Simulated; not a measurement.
Isolated molecules relaxed with PBE0-D4/def2-TZVP; ΔE leaves out vibrations. CBS: MP2 limit from def2 TZ/QZ plus the TZ coupled-cluster correction, frozen cores. Scalar relativity is left out up to krypton. One conformer a species, not always the lowest.

Consider the formal exchange of groups at a C–Al bond: `[BH2][Al]([CH3])[CH2]C` + `[F][ZnH]` → `C[CH2][Zn][F]` + `[BH2][AlH][CH3]`.

```
                 species  CCSD(T)/CBS(def2) energy (Eh)
`[BH2][Al]([CH3])[CH2]C`                     -386.94916
              `[F][ZnH]`                    -1878.79355
         `C[CH2][Zn][F]`                    -1957.32060
       `[BH2][AlH][CH3]`                     -308.41798
```

Problem. Work out ΔE.

Solution. ΔE = (-1957.32060) + (-308.41798) − (-386.94916) − (-1878.79355) = 0.00413 Eh = +10.8 kJ/mol.

Largest T1 diagnostic among the species: 0.018.

The D4 term adds +4.6 kJ/mol with B3LYP and +3.0 kJ/mol with PBE0; it sums over pairs of atoms, weighted by their polarisabilities, and B3LYP, whose exchange is more repulsive, gets the larger term.

B3LYP here is the variant with VWN-RPA as its local correlation; programs differ in this.

Wall-clock times of runs on species here (3 to 15 atoms): PBE0-D4/def2-TZVP relaxation (4 runs), 4.9 to 60 s each; PBE0-D4/def2-TZVP vibrational analysis (3 runs), 9.5 to 99 s each. They ran on 2 to 4 threads of AMD EPYC 7R13 or Arm Neoverse V1. The hosts were shared with other jobs. The program was a development build.
